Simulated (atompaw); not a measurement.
**No (Z = 102) PAW (atompaw): all-electron and pseudo phase curves**

No, PAW, made with atompaw 4.2.0.5 (LDA (PW92), scalar-relativistic). Core [Xe] 4f14, reference 5d10 5f13.5 6s2 6p6 6d0.5 7s2 7p0. Waves: 6s (bound); 7s (bound); 6p (bound); 7p (bound, empty); 5d (bound); 6d (bound); 5f (bound); 5f channel at -0.3 Ry. Local part: troulliermartins scheme with l = 4 at 0.5 Ry, radius 2.15 bohr. Core correction: smooth core density matched at 2.05 bohr. Augmentation charge: besselshape compensation charge, radius 2.40 bohr; PAW radius 2.40 bohr; waves and projectors: bloechl.

The phase is arctan(r·u′/u) with u = r·R(r), unwrapped; energies in Ry, scanned from -13 to 5 Ry. A pole is an energy at which the radial function vanishes at the test radius. The pseudo phase is shifted by a multiple of π to meet the all-electron one at the reference energy, and phase errors are pseudo minus all-electron; the curves can meet again beyond the range given. Levels narrower than the energy grid can be missing from the lists of poles.

For each channel, where are the poles, and over which energies does the pseudopotential scatter like the atom?

```tsv
channel	radius (bohr)	reference energy (Ry)	poles, all-electron	poles, pseudo	unbroken range about the reference energy with phases within 0.05 rad	phase error 1 Ry above the reference energy (rad)
s	2.42	-0.36	-4.80, 4.38	-4.80, 2.88	below 2.0	-0.027
p	2.42	-0.08	-1.55	-1.55	below 2.2	-0.001
d	2.42	-0.08	-10.97, 1.87	-10.97, 1.99	below 3.7	+0.008
f	2.42	-0.64	-0.53	-0.53	below 2.4	+0.000
```

Phases in the p channel:

```tsv
E (Ry)	all-electron	pseudo
-13.00	1.451	1.450
-12.04	1.445	1.445
-11.08	1.439	1.439
-10.12	1.432	1.432
-9.16	1.424	1.423
-8.20	1.414	1.413
-7.24	1.401	1.400
-6.28	1.384	1.383
-5.32	1.359	1.359
-4.36	1.318	1.318
-3.40	1.224	1.223
-2.44	0.333	0.332
-1.48	-1.590	-1.590
-0.52	-1.747	-1.747
0.44	-1.865	-1.865
1.40	-2.079	-2.083
2.36	-2.848	-2.920
3.32	-4.118	-4.200
4.28	-4.464	-4.523
```

The atompaw run behind this took 26 s of wall time on one thread (processor not recorded).
